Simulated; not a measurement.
Task: Isoelectronic series with 4 electrons, all held in the configuration [He] 2s2, which need not be the ground one along the series. Method: Dirac Kohn-Sham, BLYP, spin-unpolarised, spherical densities, finite nucleus; Fermi nuclear charge, rms radius of each element as measured or else 0.836 A^(1/3) + 0.57 fm; computed with a radial shooting solver on a logarithmic mesh with Libxc functionals. Total energies (hartree) and orbital eigenvalues (eV):

ion,E (hartree),2s1/2,1s1/2
Be,-14.66446,-5.4681,-106.5834
Mg8+,-162.39833,-309.6802,-1573.982
Ca16+,-472.09085,-1055.042,-4802.416
Kr32+,-1593.23786,-3915.672,-16699.32
Ru40+,-2418.00401,-6072.250,-25502.47
Te48+,-3432.14850,-8754.703,-36343.21
Nd56+,-4649.8687,-12008.14,-49365.64
Er64+,-6089.9072,-15892.70,-64759.57
Os72+,-7777.4077,-20489.47,-82779.29
Po80+,-9746.1602,-25908.69,-103765.1
U88+,-12042.0555,-32302.56,-128176.3
Fm96+,-14732.2919,-39893.73,-156684.5
Hs104+,-17911.6073,-49005.12,-190226.1
Lv112+,-21721.0734,-60125.75,-230184.1

Estimate the row of Ni24+.

Result: E (hartree) -947.20807; 2s1/2 -2251.412; 1s1/2 -9825.736.

Time and hardware: 15 timed runs behind this needed 0.03 to 3.6 s of wall time each (median 0.03 s), on one thread of Intel Xeon Platinum 8375C. The hosts were shared, so the times are rough.
